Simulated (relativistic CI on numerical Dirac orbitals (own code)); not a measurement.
Radial parameters of Og²⁷⁺

Calculated at this level of theory: Dirac-Coulomb-Breit CI, KLI orbitals optimised for each configuration, model QED (radiative potential, 1s self-energy scaled to tabulated hydrogen-like ionisation energies up to Z = 110 and extrapolated), unscaled Slater integrals (own radial code, finite nucleus).

Slater integrals F^k, G^k are unscaled and averaged over j, outside the closed core [Xe] 4f14 5d10 6p6; ζ comes from projecting the Hamiltonian with its Breit term on Σ l·s of the shell.

- 5f⁵6s²: F^2(5f,5f) = 185010, F^4(5f,5f) = 125920, F^6(5f,5f) = 94881, ζ(5f) = 27200 cm⁻¹; <r>(5f) = 0.5512, <r^2>(5f) = 0.3457 (bohr units).
- 5f⁷: F^2(5f,5f) = 183890, F^4(5f,5f) = 125110, F^6(5f,5f) = 94244, ζ(5f) = 26708 cm⁻¹; <r>(5f) = 0.5547, <r^2>(5f) = 0.3503 (bohr units).
- 5f⁶6s: F^2(5f,5f) = 184450, F^4(5f,5f) = 125520, F^6(5f,5f) = 94563, ζ(5f) = 26953, G^3(5f,6s) = 68928 cm⁻¹; <r>(5f) = 0.553, <r^2>(5f) = 0.348, <r>(6s) = 0.7288, <r^2>(6s) = 0.5894 (bohr units).

Averages of the first 7 configurations, taken without configuration mixing, which lowers the lowest level and can move excited configurations by several eV; other configurations of the list can lie among them:

| Configuration | Parity | States | Average energy above the lowest level (eV) |
| --- | --- | --- | --- |
| 5f⁵6s² | odd | 2002 | 39.1 |
| 5f⁷ | odd | 3432 | 94.8 |
| 5f⁶6s | even | 6006 | 65.4 |
| 5f⁶7s | even | 6006 | 412.8 |
| 5f⁴6s²7s | even | 2002 | 364.2 |
| 5f⁵6s7s | odd | 8008 | 386.9 |
| 5f³6s²7s² | odd | 364 | 700.3 |

Run time: the calculation behind this took 1.2 s on one thread (processor not recorded).
